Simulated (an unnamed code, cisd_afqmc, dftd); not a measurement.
System: BNH, charge 0, doublet. BNH (SMILES [B]=N, doublet).
B3LYP-D3(BJ)/def2-TZVP minimum from the unnamed code:
```
N
B 1 1.2337
H 1 0.9930 2 180.00
```
Charge 0, spin multiplicity 2.

Wanted: enthalpy of formation at 298 K (by atomisation, with harmonic B3LYP-D3(BJ) thermal terms and the atoms' measured values of the G2/97 table; no spin-orbit terms), in kJ/mol. UHF or UKS for unpaired electrons; spin-orbit terms are left out. Cores are frozen in correlated methods. Rows without X2C or -DK are non-relativistic. The Monte Carlo rows (phaseless AFQMC, CISD trial, step 0.005/hartree) carry one-sigma bars that omit the constraint's bias. Outlying blocks are dropped, and bars are widened where a walk drifts. Over all cases where full CI ran beside it in this data, AFQMC minus full CI had a median of +0.1 mEh and passed +0.4 mEh in a tenth of the cases. CBS(X,Y): correlation extrapolated as X^-3, Hartree-Fock from the larger set (Q,5: extrapolated as (X+1)exp(-9√X)). A bracket is a step between two methods taken in the basis named. The functionals are non-relativistic, so their misses hold any scalar relativity. Double hybrids freeze cores in their MP2 part. '+ core + X2C': CCSD(T) terms for core correlation (cc-pwCVTZ) and scalar relativity (cc-pVTZ-DK). Where a partner has so few electrons that a lower coupled-cluster level is exact, that level stands in. The UHF reference of HBN ([B]=N, doublet) is spin-contaminated (<S^2> up to 0.10 over the pure value in the sets run).

| level | program | enthalpy of formation at 298 K (kJ/mol) | difference against the last row |
|---|---|---|---|
| r2SCANh/def2-TZVPD | unnamed code | 301.4 | -3.2 |
| B2PLYP-D4/def2-TZVPD | unnamed code + dftd4 | 299.7 | -4.9 |
| B2GP-PLYP/def2-TZVPD | unnamed code | 310.2 | 5.6 |
| CCSD/CBS(cc-pVQZ,cc-pV5Z) | unnamed code | 341.9 | 37.3 |
| AFQMC/CISD/cc-pVTZ | cisd_afqmc | 353.6 ± 1.1 | 49.0 |
| CCSD(T)/CBS(cc-pVQZ,cc-pV5Z) + [CCSDT(Q) - CCSD(T)]/cc-pVTZ + core + X2C | unnamed code | 303.9 | -0.7 |
| CCSD(T)/CBS(cc-pVQZ,cc-pV5Z) + [CCSDT(Q) - CCSD(T)]/cc-pVQZ + [CCSDTQ - CCSDT(Q)]/cc-pVDZ + core + X2C | unnamed code | 304.6 | 0.0 |
